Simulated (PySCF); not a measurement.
Isomers of C4H10Si2.

All values: PBE0/pcSseg-1 (PySCF) at GFN2-xTB geometries, gas phase, one conformer each.

**Question.** Rank by HOMO energy, lowest first.
A. `[CH2:1]=[CH:2][C@:3]1([SiH3:4])[CH2:5][SiH2:6]1` with C1–C2–C3–Si4 146°
B. `[CH3:1][CH2:2][SiH2:3][C:4]#[C:5][SiH3:6]` with C1–C2–Si3–C4 62°
C. `CC#CC([SiH3])[SiH3]`
D. `[SiH3:1][CH2:2][C:3]1=[CH:4][SiH2:5][CH2:6]1` with Si1–C2–C3–C4 -100°

**Answer.** B (-7.92 eV), D (-7.04 eV), C (-6.92 eV), A (-6.34 eV).

**Question.** Rank by the highest Hirshfeld charge on any atom, lowest value first.
A. `[CH3:1][CH2:2][SiH2:3][C:4]#[C:5][SiH3:6]` with C1–C2–Si3–C4 62°
B. `[CH2:1]=[CH:2][C@:3]1([SiH3:4])[CH2:5][SiH2:6]1` with C1–C2–C3–Si4 146°
C. `[SiH3]CC#CC[SiH3]`

**Answer.** B (+0.312 e), C (+0.326 e), A (+0.362 e).

**Question.** Rank by the highest IAO charge on any atom, lowest value first.
A. `[CH3:1][CH2:2][SiH2:3][C:4]#[C:5][SiH3:6]` with C1–C2–Si3–C4 62°
B. `[SiH3:1][CH2:2][C:3]1=[CH:4][SiH2:5][CH2:6]1` with Si1–C2–C3–C4 -100°
C. `CC#CC([SiH3])[SiH3]`
D. `[CH2:1]=[CH:2][C@:3]1([SiH3:4])[CH2:5][SiH2:6]1` with C1–C2–C3–Si4 146°

**Answer.** C (+0.623 e), D (+0.645 e), B (+0.746 e), A (+0.772 e).

All values together:

```csv
SMILES,μ (D),HOMO (eV),LUMO (eV),lowest IAO charge (e),highest IAO charge (e),lowest Hirshfeld charge (e),highest Hirshfeld charge (e)
[SiH3]CC1=C[SiH2]C1,0.69,-7.04,0.00,-0.543 (C),+0.746 (Si),-0.169 (C),+0.334 (Si)
CC[SiH2]C#C[SiH3],0.65,-7.92,-0.41,-0.529 (C),+0.772 (Si),-0.151 (C),+0.362 (Si)
CC#CC([SiH3])[SiH3],0.58,-6.92,0.37,-0.650 (C),+0.623 (Si),-0.178 (C),+0.317 (Si)
[SiH3]CC#CC[SiH3],0.46,-6.80,0.64,-0.546 (C),+0.630 (Si),-0.141 (C),+0.326 (Si)
C=C[C@]1([SiH3])C[SiH2]1,0.94,-6.34,-0.40,-0.511 (C),+0.645 (Si),-0.163 (C),+0.312 (Si)
```

Conformers: `[SiH3:1][CH2:2][C:3]1=[CH:4][SiH2:5][CH2:6]1` with Si1–C2–C3–C4 -100°; `[CH3:1][CH2:2][SiH2:3][C:4]#[C:5][SiH3:6]` with C1–C2–Si3–C4 62°; `[CH2:1]=[CH:2][C@:3]1([SiH3:4])[CH2:5][SiH2:6]1` with C1–C2–C3–Si4 146°.

Cost: 5 timed runs behind this (PBE0/pcSseg-1 NMR shielding; inputs of 16 atoms) needed 18 to 83 s of wall time each (median 50 s), on one thread of Arm Neoverse N1 or Intel Xeon at 2.5 GHz (where recorded). Some hosts were shared with other jobs.
